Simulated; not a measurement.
Harmonic frequencies (cm⁻¹) at PBE0-D4/def2-TZVP from the program: 110, 206, 303, 473, 508, 590, 665, 2023, 2317.

(1) Which molecule is it?
A. `N#[C][AlH][Cl]`
B. `[F][Al]([SH])[Cl]`
C. `[AlH2][SH]`
D. `C#[C][AlH2]`

Results:

(1) A.

Wall-clock times of runs on species here: PBE0-D4/def2-TZVP vibrational analysis (4 runs), 32 to 66 s each. They ran on 2 threads of AMD EPYC 7R13 (where recorded). Some shared hosts; development build.
